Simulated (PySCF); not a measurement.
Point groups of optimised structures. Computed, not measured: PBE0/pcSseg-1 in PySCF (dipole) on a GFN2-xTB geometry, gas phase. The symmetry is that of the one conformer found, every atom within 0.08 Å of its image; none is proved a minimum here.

Point group, rotor type and polarity of `CC1=C[P@@]1(=S)C(C)(C)C`?

C1; asymmetric top; symmetry number 1; this conformer is chiral (no improper operation); dipole 4.88 D; A, B, C = 1331, 1097, 775.9 MHz.

Point group, rotor type and polarity of `[CH3:1][c:2]1[cH:3][cH:4][cH:5][c:6](=[O:7])[cH:8][cH:9]1` with H–C1–C2–C3 -1° (nearest H)?

Cs; asymmetric top; symmetry number 1; 2 operations, which sort the 17 atoms into 16 sets; dipole 5.05 D, in the ab plane, which is the mirror; A, B, C = 3441, 1257, 926.0 MHz; heavy atoms equivalent by symmetry: none.

Point group, rotor type and polarity of `[CH3:1][N:2]=[P:3]1([NH:4][CH3:5])[CH2:6][CH2:7][CH2:8][CH2:9]1` with N2–P3–N4–C5 50°, N2–P3–C6–C7 -149°, P3–C6–C7–C8 40°, C6–C7–C8–C9 -52°, C7–C8–C9–P3 37°?

C1; asymmetric top; symmetry number 1; this conformer is chiral (no improper operation); dipole 2.20 D; A, B, C = 1685, 1226, 939.6 MHz.

Cost: 3 timed runs behind this (PBE0/pcSseg-1 NMR shielding; inputs of 17 to 24 atoms) took 20 s to 2.1 min of wall time each, on one thread of Intel Xeon 6975P-C (where recorded). Some hosts were shared with other jobs.
